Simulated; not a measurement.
The HOMO–LUMO gap down a group: Al to In

One atom is swapped for its congeners: C2H7AlO `CC[O][AlH2]`; C2H7GaO `CC[O][GaH2]`; C2H7InO `CC[O][InH2]`. All are singlets with charge 0.

Shapes, held fixed at every level: PBE0-D4/def2-TZVP. Flexible molecules stand in one conformer, not always the lowest. Programs: an electronic-structure code. Values in eV.

Task: How should the HOMO–LUMO gap change along the series?

Result: At wB97X-V/def2-TZVPP the HOMO–LUMO gap falls at every step, from 11.39 to 9.91 eV. Every level shows the same order. For atoms past krypton def2 sets carry core potentials with scalar relativity. Relativity is left out for Ga unless named. Orbital gaps aren't excitation energies, and the LUMO depends on the basis.

| level | C2H7AlO | C2H7GaO | C2H7InO |
| --- | --- | --- | --- |
| SPW92/def2-TZVPP | 4.72 | 4.35 | 3.64 |
| PBE-D4/def2-TZVPP | 4.85 | 4.45 | 3.71 |
| B3LYP-D4/def2-TZVPP | 6.64 | 6.13 | 5.29 |
| PBE0-D4/def2-TZVPP | 7.06 | 6.61 | 5.76 |
| r2SCAN0-D4/def2-TZVPP | 7.50 | 6.98 | 6.12 |
| wB97M-V/def2-TZVPP | 10.96 | 10.67 | 9.55 |
| wB97X-V/def2-TZVPP | 11.39 | 10.97 | 9.91 |

Run times: 21 timed runs behind this (inputs of 11 atoms) took 1.7 to 19 s of wall time each (median 4.9 s), on 2 to 4 threads (processor not recorded). Among them: PBE-D4/def2-TZVPP single point (3 runs), 2.3 to 3.7 s each; wB97M-V/def2-TZVPP single point (3 runs), 12 to 19 s each. Each time covers all that its run computed. The program was a development build.
